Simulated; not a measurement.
All-electron atom: Lr84+ in [Ar] 3d1 (the NIST ground configuration). Calculated with a radial shooting solver on a logarithmic mesh with Libxc functionals: scalar-relativistic Kohn-Sham, LB94 model potential, spin-polarised, spherical densities, finite nucleus; open shells are filled with parallel spins first (spin-orbit coupling, left out, can overturn this in heavy ions); Fermi nuclear charge, rms radius 5.95 fm (estimated from 0.836 A^(1/3) + 0.57 fm).

Normalised radial functions P(r) = r R(r), r in bohr:

```
   r/bohr * 3s up, o 3p up (the largest magnitude, 3.3, reaches the edge; | marks zero, & curves that meet)
 0.001585                             |o       *
 0.001952                             |o       *
 0.002422                             |o        *
 0.003006                             | o        *
 0.003701                             | o        *
 0.004593                             |  o       *
 0.005701                             |   o     *
 0.007019                             |    o   *
 0.008711                             |     *o
  0.01081                             |  *     o
  0.01331                            *|          o
  0.01652                       *     |            o
   0.0205                  *          |              o
  0.02525              *              |               o
  0.03133             *               |              o
  0.03889               *             |           o
  0.04788                      *      |    o
  0.05942                         o   |  *
  0.07375               o             |              *
   0.0908       o                     |                       *
   0.1127   o                         |                          *
   0.1399      o                      |                      *
   0.1722            o                |               *
   0.2137                    o        |       *
   0.2652                         o   |  *
   0.3266                            o|*
   0.4053                             &
```

3s up: eigenvalue -14735.4 eV, 2 radial nodes at r = 0.0126, 0.0561 bohr, <r> = 0.119 bohr, 90 % of the charge inside 0.174 bohr. 3p up: eigenvalue -12968.7 eV, 1 radial node at r = 0.0548 bohr, <r> = 0.123 bohr, 90 % of the charge inside 0.183 bohr.

The calculation behind this took 0.14 s of wall time on one thread (processor not recorded).
